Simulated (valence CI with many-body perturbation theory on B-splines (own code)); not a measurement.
Fr⁵⁵⁺: calculated level list

Computed by relativistic CI+MBPT: four valence electrons over a frozen Dirac-Fock core [Ar] 3d10, a basis of 11 s, 11 p, 10 d, 8 f, 5 g, 2 h functions for each j, with the one-electron correlation potential Σ1 (screened to all orders), the two-electron term Σ2, the three-electron term Σ3, Breit, model QED; selected single and double excitations, second order for the rest, scaled by the run's own slope (own B-spline code, finite nucleus).

The last digits are not significant, and no measured levels were compared; by estimate large intervals hold to a few tenths of a per cent, small ones and those within an open d or f shell to about a per cent. Among the levels kept, up to 430 cm⁻¹ of a level comes from second order outside the variational space, and about a tenth of that is noise between levels of different J, which matters for small intervals.

Levels 1 to 45 of 183, with energies above the lowest level, (4s^2 4p1/2^2) J=0. "Leading %" is the weight of the configuration and term that name the level; weights of strongly mixed levels are sums over their largest components and can fall short, so below about 35 % the name and the second component can differ from the true leading terms, or belong to a minority configuration. In the jj column 3d3/2^4 stands for four electrons in 3d with j = 3/2. Lifetimes count E1, E2, E3, M1 and M2 decay at the calculated energies, and are blank where another channel may lead or the interval is too uncertain; long ones can be off by a factor of two.

| No. | Configuration | Term | J | E (eV) | Leading % | Lifetime | Leading jj | g |
| --- | --- | --- | --- | --- | --- | --- | --- | --- |
| 1 | 4s2 4p2 | 3P | 0 | 0.00 | 68 |  | 4s^2 4p1/2^2 (100 %) |  |
| 2 | 4s2 4p2 | 3P | 1 | 224.19 | 100 | 14.3 ns | 4s^2 4p1/2 4p3/2 (100 %) | 1.494 |
| 3 | 4s2 4p2 | 1D | 2 | 229.56 | 65 | 213 ns | 4s^2 4p1/2 4p3/2 (99 %) | 1.167 |
| 4 | 4s 4p3 | 3P° | 2 | 355.89 | 47 | 23.7 ps | 4s 4p1/2^2 4p3/2 (98 %) | 1.529 |
| 5 | 4s 4p3 | 3D° | 1 | 374.25 | 32 | 724 fs | 4s 4p1/2^2 4p3/2 (94 %) | 1.098 |
| 6 | 4s2 4p 4d | 3F° | 2 | 423.81 | 75 | 31.6 ps | 4s^2 4p1/2 4d3/2 (99 %) | 0.756 |
| 7 | 4s2 4p 4d | 3D° | 1 | 447.74 | 50 | 190 fs | 4s^2 4p1/2 4d3/2 (94 %) | 0.846 |
| 8 | 4s2 4p2 | 3P | 2 | 457.89 | 64 | 4.46 ns | 4s^2 4p3/2^2 (99 %) | 1.318 |
| 9 | 4s2 4p2 | 1S | 0 | 469.49 | 68 | 4.16 ns | 4s^2 4p3/2^2 (99 %) |  |
| 10 | 4s2 4p 4d | 3P° | 2 | 483.63 | 46 | 1.48 ps | 4s^2 4p1/2 4d5/2 (97 %) | 1.291 |
| 11 | 4s2 4p 4d | 3F° | 3 | 484.80 | 51 | 2.03 ps | 4s^2 4p1/2 4d5/2 (98 %) | 1.111 |
| 12 | 4s 4p2 4d | 3D | 1 | 557.03 | 45 | 10.2 ps | 4s 4p1/2^2 4d3/2 (99 %) | 0.450 |
| 13 | 4s 4p2 4d | 3D | 2 | 561.91 | 30 | 10.2 ps | 4s 4p1/2^2 4d3/2 (97 %) | 1.131 |
| 14 | 4s 4p3 | 3D° | 2 | 575.16 | 49 | 1.51 ps | 4s 4p1/2 4p3/2^2 (97 %) | 1.547 |
| 15 | 4s 4p3 | 3D° | 3 | 586.44 | 97 | 1.95 ps | 4s 4p1/2 4p3/2^2 (97 %) | 1.320 |
| 16 | 4s 4p3 | 3P° | 0 | 593.64 | 95 | 1.01 ps | 4s 4p1/2 4p3/2^2 (95 %) |  |
| 17 | 4s 4p3 | 3P° | 1 | 603.24 | 43 | 577 fs | 4s 4p1/2 4p3/2^2 (95 %) | 1.296 |
| 18 | 4s 4p3 | 1D° | 2 | 605.18 | 70 | 411 fs | 4s 4p1/2 4p3/2^2 (92 %) | 1.084 |
| 19 | 4s 4p3 | 3S° | 1 | 607.02 | 36 | 318 fs | 4s 4p1/2 4p3/2^2 (98 %) | 1.347 |
| 20 | 4s 4p2 4d | 3D | 3 | 613.58 | 35 | 1.84 ps | 4s 4p1/2^2 4d5/2 (97 %) | 1.345 |
| 21 | 4s 4p2 4d | 3F | 2 | 623.68 | 27 | 1.75 ps | 4s 4p1/2^2 4d5/2 (96 %) | 1.031 |
| 22 | 4s2 4p 4d | 3D° | 2 | 668.35 | 49 | 217 fs | 4s^2 4p3/2 4d3/2 (91 %) | 1.050 |
| 23 | 4s2 4p 4d | 3F° | 3 | 670.61 | 46 | 304 fs | 4s^2 4p3/2 4d3/2 (96 %) | 1.088 |
| 24 | 4s2 4p 4d | 3P° | 1 | 670.73 | 55 | 253 fs | 4s^2 4p3/2 4d3/2 (95 %) | 1.106 |
| 25 | 4s2 4p 4d | 3P° | 0 | 670.81 | 95 | 267 fs | 4s^2 4p3/2 4d3/2 (95 %) |  |
| 26 | 4s2 4p 4f | 3G | 3 | 699.54 | 71 | 2.52 ps | 4s^2 4p1/2 4f5/2 (98 %) | 0.819 |
| 27 | 4s2 4p 4d | 3F° | 4 | 703.25 | 99 | 9.62 ns | 4s^2 4p3/2 4d5/2 (99 %) | 1.243 |
| 28 | 4s2 4p 4f | 3F | 2 | 707.22 | 46 | 2.43 ps | 4s^2 4p1/2 4f5/2 (97 %) | 0.876 |
| 29 | 4s2 4p 4d | 3P° | 2 | 709.61 | 44 | 2.69 ps | 4s^2 4p3/2 4d5/2 (96 %) | 1.237 |
| 30 | 4s2 4p 4f | 3D | 3 | 718.63 | 51 | 2.76 ps | 4s^2 4p1/2 4f7/2 (97 %) | 1.196 |
| 31 | 4s2 4p 4f | 3G | 4 | 718.91 | 42 | 3.73 ps | 4s^2 4p1/2 4f7/2 (98 %) | 1.081 |
| 32 | 4s2 4p 4d | 3D° | 3 | 725.41 | 61 | 734 fs | 4s^2 4p3/2 4d5/2 (96 %) | 1.202 |
| 33 | 4s2 4p 4d | 1P° | 1 | 729.46 | 63 | 1.17 ps | 4s^2 4p3/2 4d5/2 (97 %) | 1.070 |
| 34 | 4p4 | 3P | 2 | 736.06 | 59 | 480 fs | 4p1/2^2 4p3/2^2 (87 %) | 1.302 |
| 35 | 4p4 | 1S | 0 | 746.13 | 56 | 506 fs | 4p1/2^2 4p3/2^2 (87 %) |  |
| 36 | 4s 4p2 4d | 5D | 0 | 769.83 | 82 | 5.80 ps | 4s 4p1/2 4p3/2 4d3/2 (96 %) |  |
| 37 | 4s 4p2 4d | 5D | 1 | 770.10 | 52 | 9.75 ps | 4s 4p1/2 4p3/2 4d3/2 (99 %) | 1.137 |
| 38 | 4s 4p2 4d | 5F | 2 | 770.76 | 44 | 2.25 ps | 4s 4p1/2 4p3/2 4d3/2 (95 %) | 1.086 |
| 39 | 4s 4p2 4d | 5F | 3 | 774.38 | 43 | 8.01 ps | 4s 4p1/2 4p3/2 4d3/2 (96 %) | 1.136 |
| 40 | 4s 4p2 4d | 3G | 4 | 784.91 | 31 | 17.1 ps | 4s 4p1/2 4p3/2 4d3/2 (94 %) | 1.166 |
| 41 | 4s 4p2 4d | 3F | 2 | 793.74 | 64 | 523 fs | 4s 4p1/2 4p3/2 4d3/2 (92 %) | 0.917 |
| 42 | 4s 4p2 4d | 3D | 3 | 797.94 | 31 | 282 fs | 4s 4p1/2 4p3/2 4d3/2 (92 %) | 1.273 |
| 43 | 4s 4p2 4d | 3P | 1 | 798.75 | 23 | 287 fs | 4s 4p1/2 4p3/2 4d3/2 (97 %) | 1.427 |
| 44 | 4s 4p2 4d | 3D | 2 | 799.65 | 29 | 240 fs | 4s 4p1/2 4p3/2 4d3/2 (93 %) | 1.388 |
| 45 | 4s 4p2 4d | 3D | 1 | 801.73 | 39 | 325 fs | 4s 4p1/2 4p3/2 4d3/2 (96 %) | 1.087 |

The ionisation energy to 4s2 4p 2P°_1/2 of the next ion comes out as 3558.5 eV (NIST: 3556 ± 5 eV (theoretical)). All 183 levels together are meant to be complete up to 1116.35 eV.

The calculation behind this took 2.5 min (wall time) on one thread of Arm Neoverse V1. The host was shared, so the time is rough.
